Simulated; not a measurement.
The numbers below are computed, except where a source is named.
Question: Species: the berkelium ion Bk+. Configuration: [Rn] 5f9 7s1. Level of theory: scalar-relativistic Kohn-Sham, LDA (Slater exchange, Perdew-Wang correlation), spin-polarised, spherical densities, finite nucleus; open shells are filled with parallel spins first (spin-orbit coupling, left out, can overturn this in heavy ions); Fermi nuclear charge, rms radius 5.82 fm (estimated from 0.836 A^(1/3) + 0.57 fm); hard spherical wall at 3.5 bohr (a radial shooting solver on a logarithmic mesh with Libxc functionals). Some entries of the table are withheld. Estimate them.

orbital  occ.  eigenvalue (eV)  <r^2> (bohr^2)  <1/r> (bohr^-1)
1s up       1        -131960.1       0.0002250            135.1
1s down     1        -131960.1       0.0002250            135.1
2s up       1        -25187.68        0.003336            31.90
2s down     1        -25187.62        0.003336            31.90
2p up       3        -20533.82        0.003070            25.85
2p down     3        -20533.77        0.003070            25.85
3s up       1        -6464.674         0.02139            11.70
3s down     1        -6464.080         0.02139            11.70
3p up       3        -5188.533         0.02342            10.02
3p down     3        -5187.915         0.02342            10.02
3d up       5        -4166.030         0.01959            9.235
3d down     5        -4165.524         0.01959            9.236
4s up       1        -1694.187         0.09757            5.127
4s down     1        -1693.733         0.09757            5.127
4p up       3        -1278.013          0.1155            4.446
4p down     3        -1277.587          0.1155            4.446
4d up       5        -889.3128          0.1252            4.014
4d down     5        -888.8445          0.1251            4.014
4f up       7        -488.5176          0.1204            3.677
4f down     7        -487.8792          0.1203            3.677
5s up       1        -383.7965          0.4045            2.356
5s down     1        -381.8866          0.4032            2.361
5p up       3        -251.5641          0.5198            2.013
5p down     3        -249.1925          0.5179            2.018
5d up       5        -120.9967          0.7120            1.681
5d down     5        -118.2341          0.7097            1.686
6s up       1         -55.3087           1.987           0.9908
6s down     1         -52.6751           2.007           0.9843
6p up       3         -24.7958           2.949           0.7818
6p down     3         -22.6278           2.979           0.7753
5f up       7          -3.9292           1.693            1.109
5f down     2          -1.1536           1.732            1.101
6d up       0           3.7623           4.321           0.6118
6d down     0           5.5554           4.343           0.6088
7s up       1           9.8909           5.283           0.6034
7s down     0          11.7490           5.287           0.6047
7p up       0              (1)           5.320              (2)
7p down     0              (3)           5.318              (4)
6f up       0          34.2422             (5)           0.6492
6f down     0          36.0808             (6)           0.6568

Answer: 
(1) 7p up eigenvalue (eV): 27.9735
(2) 7p up <1/r> (bohr^-1): 0.6374
(3) 7p down eigenvalue (eV): 29.8960
(4) 7p down <1/r> (bohr^-1): 0.6380
(5) 6f up <r^2> (bohr^2): 5.140
(6) 6f down <r^2> (bohr^2): 5.121

The calculation behind this took 0.53 s of wall time on one thread (processor not recorded).
